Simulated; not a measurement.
Reactions of C$_{2}$H$_{10}$AlBSi (`C[SiH2][B](C)[AlH2]`).

Calculated with an electronic-structure code (gas phase, PBE0-D4/def2-TZVP geometries, no zero-point term in ΔE). CCSD(T)/CBS is the MP2 limit (def2-TZVPP, def2-QZVPP) plus CCSD(T) − MP2 in def2-TZVPP, frozen cores. This one scheme is used for every species. Functionals use def2-TZVPP. def2 core potentials past Kr. For Ge, Sn outer-core shells are correlated without core-valence functions, which leaves a few kJ/mol of doubt a bond. Scalar relativity is left out up to krypton. Each species was taken in one conformer, which may not be the lowest.

```
                                                                             reaction  CCSD/CBS(def2) (kcal/mol)  MP2/CBS(def2) (kcal/mol)  HF/CBS(def2) (kcal/mol)  ωB97X-V (kcal/mol)
                  `C[SiH2][B](C)[AlH2]` + `CC(O)O` → `C[SiH2]C(O)O` + `C[B](C)[AlH2]`                       -2.3                      -3.5                     -2.2                -2.5
                            `C[SiH2][B](C)[AlH2]` + CH₄ → `C[B](C)[AlH2]` + `C[SiH3]`                       -2.9                      -3.3                     -5.7                -2.8
                `C[SiH2][B](C)[AlH2]` + `COC(C)S` → `CO[B](C)[AlH2]` + `C[SiH2]C(C)S`                      -47.7                     -50.3                    -47.4               -46.2
`C[SiH2][B](C)[AlH2]` + `C#C[SiH2][GeH3]` → `C[B]([AlH2])[GeH3]` + `C#C[SiH2][SiH2]C`                       -0.1                      -0.3                      0.7                 0.4
                      `C[SiH2][B](C)[AlH2]` + GeH₄ → `C[B]([AlH2])[GeH3]` + `C[SiH3]`                       -4.3                      -4.8                     -3.8                -2.8
                         `C[SiH2][B](C)[AlH2]` + CH₃NH₂ → `C[NH][AlH2]` + `CB[SiH2]C`                      -30.1                     -31.8                    -32.6               -29.7
                              `C[SiH2][B](C)[AlH2]` + CH₄ → `C[SiH2]B(C)C` + `[AlH3]`                       -6.0                      -7.0                     -8.0                -6.4
                               `C[SiH2][B](C)[AlH2]` + H₂ → `C[BH][AlH2]` + `C[SiH3]`                       -9.1                      -7.2                    -17.1                -8.5
                                     `C[SiH2][B](C)[AlH2]` → `C[BH][AlH2]` + `C[SiH]`                       51.8                      56.4                     45.6                55.3
            `C[SiH2][B](C)[AlH2]` + `[CH3][SnH3]` → `C[SiH2][SnH3]` + `C[B](C)[AlH2]`                      -14.4                     -14.8                    -15.3               -14.3
```

Task: Give the CCSD(T)/CBS values in the same order. (Best estimate.)

Result: The calculation gave: -2.3, -2.4, -47.7, -0.2, -4.1, -29.8, -5.6, -7.5, 53.2, -14.0 kcal/mol.

Largest T1 diagnostic: 0.013, for `CO[B](C)[AlH2]`.

Wall-clock times of runs on species here (2 to 16 atoms): PBE0-D4/def2-TZVPP single point (23 runs), 0.05 to 4.7 s each on 2 to 4 threads, plus one NVIDIA H100 GPU for one of the runs; CCSD(T)/def2-QZVPP single point (5 runs), 0.15 s to 3.9 min each on 2 threads; wB97X-V/def2-TZVPP single point (23 runs), 0.15 to 13 s each on 2 to 4 threads, plus one NVIDIA H100 GPU for one of the runs; MP2/def2-QZVPP single point (17 runs), 4.7 to 41 s each on 2 to 4 threads, plus one NVIDIA H100 GPU for one of the runs; PBE0-D4/def2-TZVP vibrational analysis (15 runs), 0.15 s to 3.7 min each on 2 to 4 threads; CCSD(T)/def2-TZVPP single point (23 runs), 0.1 s to 18 min each on 2 to 4 threads, plus one NVIDIA H100 GPU for one of the runs. They ran on various AMD EPYC, Arm Neoverse and Intel Xeon processors (where recorded). Some hosts and some GPUs were shared, and the program was a development build.
